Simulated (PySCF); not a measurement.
# One change at a time: excitation energies

The calculation used TDDFT wB97X-D/def2-SVPD, vertical, gas phase, core orbitals frozen in the response (PySCF 2.14.0, density-fitted response routines). Geometries: GFN2-xTB; one conformer of each isolated species. Triplets are in the Tamm–Dancoff approximation. 'Strongest' means the level of largest summed f among the lowest 8 singlets; it needn't be the same kind of state in each.

Parent: `C=C[Si]1(SC)CC1`, with lowest singlet excitation energy 5.30 eV, energy of the strongest computed level 6.48 eV, S1–T1 gap 1.16 eV, oscillator strength of the strongest level 0.17, HOMO–LUMO gap 9.10 eV, mean static polarisability 107.2 au. Its spectrum: 5.30 eV (f 0.079); 5.40 eV (f 0.085); 5.86 eV (f 0.006); 6.42 eV (f 0.037); 6.48 eV (f 0.172).

**Question.** Order the derivatives by their lowest singlet excitation, lowest first, with the shift from the parent.
A. H2 added to a C-C multiple bond: `CC[Si]1(SC)CC1`
B. terminal C group replaced by H: `C=C[Si]1(S)CC1`
C. C replaced by Si: `C=C[Si]1(S[SiH3])CC1`

**Answer.** B (shift -0.24 eV), A (shift +0.04 eV), C (shift +0.17 eV).

```
                         change                SMILES  Δ S1 (eV)  Δ strongest (eV)  Δ S1−T1 (eV)  Δ f (strongest)  Δ gap (eV)  Δ α (au)
H2 added to a C-C multiple bond        CC[Si]1(SC)CC1      +0.04             +0.02         -0.82            -0.08       +0.72      -1.1
               C replaced by Si  C=C[Si]1(S[SiH3])CC1      +0.17             -1.01         +0.18            +0.01       +0.11     +14.0
 terminal C group replaced by H        C=C[Si]1(S)CC1      -0.24             +0.21         -0.02            +0.03       -0.19     -12.4
```

S1 falls most with terminal C group replaced by H (-0.24 eV), and it rises most with C replaced by Si (+0.17 eV). S1 is simply the lowest singlet of each species and needn't be the same kind of state throughout.

Time and hardware: 4 timed runs behind this (TDDFT wB97X-D/def2-SVPD; inputs of 14 to 19 atoms) took 22 s to 2 min of wall time each, on one thread of various Arm Neoverse and Intel Xeon processors. The hosts were shared, so the times are rough.
